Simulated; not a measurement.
Results of a calculation; reference values are marked as such.
Species: Pm3+. Configuration: [Xe] 4f4. Code: a radial shooting solver on a logarithmic mesh with Libxc functionals. Model: scalar-relativistic Kohn-Sham, LDA (Slater exchange, Perdew-Zunger correlation), spin-polarised, spherical densities, finite nucleus; open shells are filled with parallel spins first (spin-orbit coupling, left out, can overturn this in heavy ions); Fermi nuclear charge, rms radius 4.962 fm.

Normalised radial functions P(r) = r R(r), r in bohr:

| r | 4f up |
|---|---|
| 0.001251 | 0.0000 |
| 0.001896 | 0.0000 |
| 0.002874 | 0.0000 |
| 0.004356 | 0.0000 |
| 0.006604 | 0.0000 |
| 0.01009 | 0.0000 |
| 0.0153 | 0.0001 |
| 0.02319 | 0.0005 |
| 0.03515 | 0.0021 |
| 0.05328 | 0.0086 |
| 0.08077 | 0.0317 |
| 0.1224 | 0.1012 |
| 0.1856 | 0.2689 |
| 0.2814 | 0.5671 |
| 0.4265 | 0.9020 |
| 0.6517 | 1.0368 |
| 0.9879 | 0.8566 |
| 1.498 | 0.5163 |
| 2.27 | 0.2167 |
| 3.441 | 0.0534 |
| 5.217 | 0.0055 |

4f up: eigenvalue -33.072 eV, 0 radial nodes, <r> = 0.927 bohr, 90 % of the charge inside 1.57 bohr.

Run time: the run behind this took 0.28 s on one thread (processor not recorded).
